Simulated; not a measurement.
Calculated with an electronic-structure code (gas phase, PBE0-D4/def2-TZVP geometries, no zero-point term in ΔE). CCSD(T)/CBS adds triple-zeta CCSD(T) − MP2 to the extrapolated MP2 energy (def2 sets, frozen cores). For Br outer-core shells are correlated without core-valence functions, which leaves a few kJ/mol of doubt a bond. Scalar relativity is left out up to krypton. Each species was taken in one conformer, which may not be the lowest.

Reaction (formal exchange of groups at the Si–Si bond): `CO[SiH](N)[SiH3]` + `FCC(F)Br` → `FCC([SiH3])Br` + `CO[SiH](N)F`

```csv
species,CCSD(T)/CBS(def2) energy (Eh)
`CO[SiH](N)[SiH3]`,-751.55866
`FCC(F)Br`,-2850.79398
`FCC([SiH3])Br`,-3041.89383
`CO[SiH](N)F`,-560.55584
```

(1) Work out ΔE.

Largest T1 diagnostic among the species: 0.012.

## Answers

(1) ΔE = (-3041.89383) + (-560.55584) − (-751.55866) − (-2850.79398) = -0.09703 Eh = -2.64 eV.

From PBE to PBE0 (25 % exact exchange), in def2-TZVPP and without D4, ΔE moves by −0.14 eV.

Wall time of a run on species here: PBE0-D4/def2-TZVP vibrational analysis, 87 s. It ran on 4 threads (processor not recorded). Development build of the program.
